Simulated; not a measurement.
The structure below was handed to an optimiser as a first guess. HfI3 (intended: SMILES [I][Hf]([I])[I]), every atom displaced at random, sigma 0.10 A.

```xyz
4

Hf     0.0124    -0.1177     0.0248
I     -2.2092    -1.5243    -0.2612
I      0.0654     2.4185    -1.1069
I      2.1314    -0.7764     1.3434
```
Charge 0, spin multiplicity 2.

Task: What does the optimisation end at, by PBE0/def2-TZVP with def2 ECPs, unrestricted?

Result: After 5 energy evaluations the energy has fallen by 3.18 kcal/mol and the intended bonds are there. The end point (D3h): minimum.

Final geometry:
```xyz
4

Hf     0.0007    -0.0007    -0.0016
I     -2.1720    -1.5605    -0.2382
I      0.0377     2.4316    -1.1384
I      2.1336    -0.8703     1.3783
```

At the end point <S²> = 0.76. Spin–orbit coupling is left out, which matters for heavy atoms. The multiplicity was held at 2; other spin states were not compared, and one may lie lower. Bonds are judged by distance (1.2 times the sum of covalent radii, 1.32 for bridging hydrogen, 1.5 where pieces are held stiffly; atoms across a flat four-ring of two O, N, S or halogen bridges, and doubly bridged s-block atoms, are not joined).
